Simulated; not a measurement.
Values are calculated unless marked as measured or tabulated.
All-electron atom: the promethium ion Pm3+ in [Kr] 4d10 4f6 5s2 5p4 (not the ground configuration). Code: a radial shooting solver on a logarithmic mesh with Libxc functionals. Model: scalar-relativistic Kohn-Sham, PBE, spin-polarised, spherical densities, point nucleus; open shells are filled with parallel spins first (spin-orbit coupling, left out, can overturn this in heavy ions).

Unscreened Slater integrals over Kohn-Sham orbitals (eV). They are taken over the spin-up orbitals.

\begin{tabular}{lr}
integral & value \\ \hline
F0(4f,4f) & 24.684 \\
F2(4f,4f) & 11.282 \\
F4(4f,4f) & 6.9890 \\
F6(4f,4f) & 5.0027 \\
F0(4f,5p) & 17.351 \\
F2(4f,5p) & 6.5531 \\
G2(4f,5p) & 3.9637 \\
G4(4f,5p) & 2.9661 \\
F0(4f,5s) & 19.212 \\
G3(4f,5s) & 4.2994 \\
F0(4f,4d) & 28.937 \\
F2(4f,4d) & 13.368 \\
F4(4f,4d) & 8.4200 \\
G1(4f,4d) & 15.716 \\
G3(4f,4d) & 9.7367 \\
G5(4f,4d) & 6.8476 \\
F0(5p,5p) & 14.941 \\
F2(5p,5p) & 8.1088 \\
F0(5p,5s) & 15.904 \\
G1(5p,5s) & 10.700 \\
F0(5p,4d) & 18.634 \\
F2(5p,4d) & 5.2739 \\
G1(5p,4d) & 1.4999 \\
G3(5p,4d) & 1.4547 \\
F0(5s,5s) & 17.149 \\
F0(5s,4d) & 20.961 \\
G2(5s,4d) & 2.2853 \\
F0(4d,4d) & 35.396 \\
F2(4d,4d) & 17.983 \\
F4(4d,4d) & 12.013 \\
\end{tabular}

Derived for the open shells (J is the average intra-shell exchange parameter used in DFT+U). 4f: F4/F2 = 0.619, F6/F2 = 0.443, J = (286 F2 + 195 F4 + 250 F6)/6435 = 0.9076 eV. 5p: J = F2/5 = 1.622 eV.

The calculation behind this needed 0.37 s (wall time) on one thread of Arm Neoverse N1. The host was shared, so the time is rough.
